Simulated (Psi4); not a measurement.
The Psi4 input:
```
memory 2 GB

molecule mol {
-1 1
C    -0.202797    0.760332   -0.010878
O    -0.065015   -0.728024    0.008644
H     0.872047   -0.976157    0.018146
H     0.426340    1.130303    0.880171
H     0.438520    1.108051   -0.902205
}

set {
  basis aug-cc-pvdz
  reference rhf
  freeze_core true
}

energy('mp2')
print_variables()
```

What total energy does MP2/aug-cc-pVDZ run with Psi4 give?

-114.7479 Eh

Predict the MP2 correlation energy from MP2/aug-cc-pVDZ.

-0.3787 Eh

Predict the number of basis functions from MP2/aug-cc-pVDZ.

73

Give the nuclear repulsion energy at the level MP2/aug-cc-pVDZ.

33.1917 Eh

A gas-phase anion may not be bound at this level; its values then depend on the basis.
